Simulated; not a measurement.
Results of a calculation; reference values are marked as such.
Problem. Neutral hassium: order these configurations by energy. Level of theory: scalar-relativistic Kohn-Sham, r2SCAN, spin-polarised, spherical densities, finite nucleus; meta-GGA in the generalised Kohn-Sham scheme; Fermi nuclear charge, rms radius of each element as measured or else 0.836 A^(1/3) + 0.57 fm (a radial shooting solver on a logarithmic mesh with Libxc functionals). Open shells are filled with parallel spins first. [Rn] 5f14 6d5 7s2 7p1; [Rn] 5f14 6d6 7s1 7p1; [Rn] 5f14 6d6 7s2; [Rn] 5f14 6d7 7s1.

Solution. From the lowest, in eV above it: [Rn] 5f14 6d6 7s2 0.000; [Rn] 5f14 6d5 7s2 7p1 2.693; [Rn] 5f14 6d7 7s1 2.922; [Rn] 5f14 6d6 7s1 7p1 4.895.

Cost: 4 timed runs behind this needed 0.43 to 6 s of wall time each, on one thread (processor not recorded).
